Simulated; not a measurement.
Reactions of CH₄FNZn (`[NH2][Zn][CH2]F`).

Gas-phase electronic energies from the program, PBE0-D4/def2-TZVP geometries. CCSD(T)/CBS adds triple-zeta CCSD(T) − MP2 to the extrapolated MP2 energy (def2 sets, frozen cores). This one scheme is used for every species, atoms too. DFT in def2-TZVPP. B3LYP here is the variant with VWN-RPA as its local correlation; programs differ in this. No spin–orbit coupling; open shells (•) take unrestricted orbitals. Spin–orbit coupling would lower the free atoms: a little for C, F. Scalar relativity is left out up to krypton. One conformer a species, not always the lowest.

```csv
reaction,B3LYP-D4 (kcal/mol),HF/CBS(def2) (kcal/mol)
`[NH2][Zn][CH2]F` → C• + F• + 4 H• + N• + Zn (atom),592.2,399.3
`[NH2][Zn][CH2]F` → `[CH]F` + `[NH2][ZnH]`,86.7,73.8
`[NH2][Zn][CH2]F` + CH₃OH → `C[O][Zn][NH2]` + `CF`,-14.8,-19.0
`[NH2][Zn][CH2]F` + H₂ → `[CH3][Zn][NH2]` + H–F,-29.9,-32.3
`[NH2][Zn][CH2]F` + `O[SiH3]` → `[NH2][Zn][O][SiH3]` + `CF`,-22.3,-29.4
`[NH2][Zn][CH2]F` + `[F][AlH2]` → `F[CH2][AlH][F]` + `[NH2][ZnH]`,-3.0,-3.5
`[NH2][Zn][CH2]F` → `N[CH2][Zn][F]`,-19.0,-21.3
`[NH2][Zn][CH2]F` + CH₄ → `[CH3][Zn][CH2]F` + NH₃,9.6,10.7
`[NH2][Zn][CH2]F` + H–F → `F[CH2][Zn][F]` + NH₃,-17.0,-21.0
`[NH2][Zn][CH2]F` + H₂ → `F[CH2][ZnH]` + NH₃,-0.6,-5.2
```

Task: Give the CCSD(T)/CBS values in the same order. (An estimate is asked.)

Result: Computed: 594.7, 87.2, -15.4, -33.9, -23.9, -2.0, -20.3, 9.3, -15.4, 1.0 kcal/mol.

Largest T1 diagnostic: 0.018, for `[CH]F`.

Wall-clock times of runs on species here (2 to 9 atoms): PBE0-D4/def2-TZVPP single point (19 runs), 0.05 to 3.2 s each; PBE0-D4/def2-TZVP vibrational analysis (17 runs), 0.15 s to 2 min each. They ran on 2 to 4 threads of various AMD EPYC, Arm Neoverse and Intel Xeon processors (where recorded). Some hosts were shared, so the times are rough. The program was a development build.
